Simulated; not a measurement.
Gas-phase electronic energies from the program, PBE0-D4/def2-TZVP geometries. CCSD(T)/CBS is the MP2 limit (def2-TZVPP, def2-QZVPP) plus CCSD(T) − MP2 in def2-TZVPP, frozen cores. DFT in def2-TZVPP. B3LYP here is the variant with VWN-RPA as its local correlation; programs differ in this. One conformer a species, not always the lowest.

Consider the ligand exchange at a B–N bond: `BN1[SiH2]C1F` + `C[SiH](F)P` → `BP[SiH](C)F` + `FC1N[SiH2]1`.

```csv
level,ΔE (kcal/mol),difference from CCSD(T)/CBS
PBE0-D4,19.5,-1.2
ωB97M-V,21.9,1.2
B2PLYP,21.9,1.2
PBE,18.9,-1.8
r2SCAN,19.6,-1.1
PBE0,19.5,-1.2
B3LYP,22.0,1.3
HF/def2-TZVPP,24.5,3.8
MP2/def2-TZVPP,21.4,0.7
SCS-MP2/def2-TZVPP,22.6,1.9
CCSD/def2-TZVPP,22.2,1.5
CCSD(T)/def2-TZVPP,21.6,0.9
MP2/def2-QZVPP,20.9,0.2
SCS-MP2/def2-QZVPP,22.0,1.3
MP2/CBS(def2),20.5,-0.2
CCSD/CBS(def2),21.3,0.6
CCSD(T)/CBS,20.7,0
```

Largest T1 diagnostic among the species: 0.015.

In def2-TZVPP, CCSD(T) changes the Hartree–Fock value by −2.8 kcal/mol (the triples alone add −0.6 kcal/mol) and MP2 changes it by −3.0 kcal/mol.

CCSD(T)/CBS has its own doubt, a few kJ/mol and more with outer-core shells, so smaller differences from it don't rank the levels.

Wall times of runs on species here (8 to 12 atoms): PBE0-D4/def2-TZVPP single point (4 runs), 2.5 to 4.6 s each; PBE0-D4/def2-TZVP vibrational analysis (3 runs), 98 s to 2.9 min each. They ran on 2 to 4 threads of Arm Neoverse V1 or Arm Neoverse V2. The hosts were shared, and the program was a development build.
